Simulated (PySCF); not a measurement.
CH₅BO (SMILES BOC), singlet, at a GFN2-xTB geometry; PySCF with B3LYP/6-31+G*, IEF-PCM(2-propanol).

PySCF was given this input:
```python
from pyscf import gto, scf, dft, solvent

mol = gto.Mole()
mol.atom = '''
    B    -0.28443894    0.10769582    1.26731987
    H    -1.17534266    0.52267095    1.90446246
    H     0.67680843   -0.36767860    1.76565683
    O    -0.42816914    0.20753900   -0.04143276
    C     0.51463665   -0.22526134   -0.98819076
    H     1.39750010   -0.66227786   -0.51306773
    H     0.04446469   -0.96986574   -1.63516309
    H     0.81629735    0.62992815   -1.59788115
'''
mol.basis = '6-31+g*'
mol.verbose = 4
mol.build()

mf = dft.RKS(mol)
mf.xc = 'b3lyp'
mf = mf.PCM()
mf.with_solvent.method = 'IEF-PCM'
mf.with_solvent.eps = 19.264
mf.with_solvent.lebedev_order = 41
mf.kernel()
```

Problem. What does PySCF print? Leave out banner, timings and long lists.

Solution. 
```
PySCF version 2.14.0

[INPUT] verbose = 4
[INPUT] num. atoms = 8
[INPUT] num. electrons = 24
[INPUT] charge = 0
[INPUT] spin (= nelec alpha-beta = 2S) = 0
[INPUT] symmetry False subgroup None
[INPUT] Mole.unit = angstrom
[INPUT] Symbol           X                Y                Z      unit          X                Y                Z       unit  Magmom
[...]
nuclear repulsion = 70.9084464042619
number of shells = 34
number of NR pGTOs = 113
number of NR cGTOs = 64
basis = 6-31+g*
ecp = {}

******** <class 'pyscf.solvent._attach_solvent.PCMRKS'> ********
method = PCMRKS
initial guess = minao
damping factor = 0
level_shift factor = 0
DIIS = <class 'pyscf.scf.diis.CDIIS'>
diis_start_cycle = 1
diis_space = 8
diis_damp = 0
SCF conv_tol = 1e-09
SCF conv_tol_grad = None
SCF max_cycles = 50
direct_scf = True
direct_scf_tol = 1e-13
XC library pyscf.dft.libxc version 7.1.2
    S. Lehtola, C. Steigemann, M. J. T. Oliveira, and M. A. L. Marques,  SoftwareX 7, 1–5 (2018)
XC functionals = b3lyp
    P. J. Stephens, F. J. Devlin, C. F. Chabalowski, and M. J. Frisch,  J. Phys. Chem. 98, 11623 (1994)
radial grids:
    Treutler-Ahlrichs [JCP 102, 346 (1995); DOI:10.1063/1.469408] (M4) radial grids

becke partition: Becke, JCP 88, 2547 (1988); DOI:10.1063/1.454033
pruning grids: <function nwchem_prune>
grids dens level: 3
symmetrized grids: False
atomic radii adjust function: <function treutler_atomic_radii_adjust>
small_rho_cutoff = 0
******** <class 'pyscf.solvent.pcm.PCM'> (In testing) ********

WARN: PCM is an experimental feature. It is still in testing.
Features and APIs may be changed in the future.

lebedev_order = 41 (590 grids per sphere)
eps = 19.264
frozen = False
Set gradient conv threshold to 3.16228e-05
Initial guess from minao.
tot grids = 91288
PCM E_diel = -0.000228502737699595
Solvent Energy = -0.000228502737699595
init E= -141.338987533827
[...]
PCM E_diel = -0.0061164372097059
Solvent Energy = -0.0061164372097059
cycle= 1 E= -141.163617109899  delta_E= 0.175  |g|= 0.531  |ddm|= 2.26
[...]
PCM E_diel = -0.00407337903677382
Solvent Energy = -0.00407337903677382
cycle= 2 E= -141.045086785498  delta_E= 0.119  |g|= 0.949  |ddm|= 0.979
[...]
PCM E_diel = -0.00366711568168096
Solvent Energy = -0.00366711568168096
cycle= 3 E= -141.218298271432  delta_E= -0.173  |g|= 0.0602  |ddm|= 0.634
[...]
PCM E_diel = -0.00370171280436291
Solvent Energy = -0.00370171280436291
cycle= 4 E= -141.219124582046  delta_E= -0.000826  |g|= 0.0129  |ddm|= 0.061
[...]
PCM E_diel = -0.00366658970354621
Solvent Energy = -0.00366658970354621
cycle= 5 E= -141.219175125396  delta_E= -5.05e-05  |g|= 0.00234  |ddm|= 0.0164
[...]
PCM E_diel = -0.00366593812638636
Solvent Energy = -0.00366593812638636
cycle= 6 E= -141.219176541154  delta_E= -1.42e-06  |g|= 0.000212  |ddm|= 0.00235
[...]
PCM E_diel = -0.00366670505962161
Solvent Energy = -0.00366670505962161
cycle= 7 E= -141.219176550426  delta_E= -9.27e-09  |g|= 8.57e-05  |ddm|= 0.000252
[...]
PCM E_diel = -0.00366661138177958
Solvent Energy = -0.00366661138177958
cycle= 8 E= -141.219176552146  delta_E= -1.72e-09  |g|= 2.14e-05  |ddm|= 8.22e-05
[...]
PCM E_diel = -0.00366657639182134
Solvent Energy = -0.00366657639182134
cycle= 9 E= -141.21917655227  delta_E= -1.23e-10  |g|= 1.36e-06  |ddm|= 1.91e-05
[...]
PCM E_diel = -0.00366657112216997
Solvent Energy = -0.00366657112216997
Extra cycle  E= -141.219176552269  delta_E= 9.66e-13  |g|= 2.04e-06  |ddm|= 2.41e-06
converged SCF energy = -141.219176552269
```
